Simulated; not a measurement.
The gradient vanishes at this geometry of [SiH2(OH)]− (point group Cs).

```xyz
5

Si     0.0281     0.3040     0.8588
H      1.4518     0.4499     0.1983
H     -0.5434     1.4308    -0.0836
O     -0.5572    -1.1370    -0.0120
H     -0.3791    -1.0477    -0.9615
```
Charge -1, spin multiplicity 1.

Question: Is this stationary point a minimum or a saddle point for PBE/def2-TZVPD, restricted? Give the evidence from the Hessian.

Answer: Minimum. Harmonic wavenumbers (cm⁻¹): 306, 616, 692, 721, 901, 926, 1724, 1736, 3711.
